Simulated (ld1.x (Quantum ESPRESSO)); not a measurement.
## Hf (Z = 72): TM pseudisation with PW91, non-relativistic reference atom.

| Item | Value |
| --- | --- |
| Element | hafnium (Hf) |
| Generator | ld1.x (Quantum ESPRESSO) 7.5 |
| Type | norm-conserving Troullier–Martins (Kleinman–Bylander form) |
| Functional | PW91 |
| Relativity | non-relativistic |
| Frozen core | [Kr] 4d10 |
| Valence charge | 26 |
| Reference configuration | 4f14 5s2 5p6 5d2 6s2 6p0 |
| Partial waves | 5s (bound): rc 1.25 bohr; 5p (bound): rc 1.55 bohr; 5d (bound): rc 2.95 bohr; 4f (bound): rc 0.55 bohr |
| Local potential | all-electron potential smoothed inside 0.70 bohr (lloc = -1) |
| Core correction | Bessel-smoothed model core inside 0.60 bohr |

Occupied shells without a wave of their own: 6s. They enter only through the test configuration that unscreens the potential, and ld1.x also counts them in the model core charge.

All-electron outer shells of the reference configuration (PW91, non-relativistic, ld1.x):

```tsv
shell	level (eV)	outermost node (bohr)	outermost maximum (bohr)
4p	-353.63	0.26	0.48
4d	-209.09	0.23	0.47
5s	-55.70	0.60	1.10
5p	-33.81	0.62	1.20
4f	-23.54	–	0.45
6s	-4.43	1.50	3.19
5d	-3.77	0.67	1.65
6p	-1.54	1.72	4.15
```

Task: Does this generation succeed?

Result: No. ld1.x (Quantum ESPRESSO) 7.5 stopped with "run_pseudo: Errors in PS-KS equation": the pseudo-atom solver did not find the valence states with the expected number of nodes, which is the usual sign of a ghost state. Before that it printed "Warning: n=2, l=0 expected 1 nodes, found 2".

Cost: the calculation behind this lasted 0.65 s of wall time on one thread (processor not recorded).
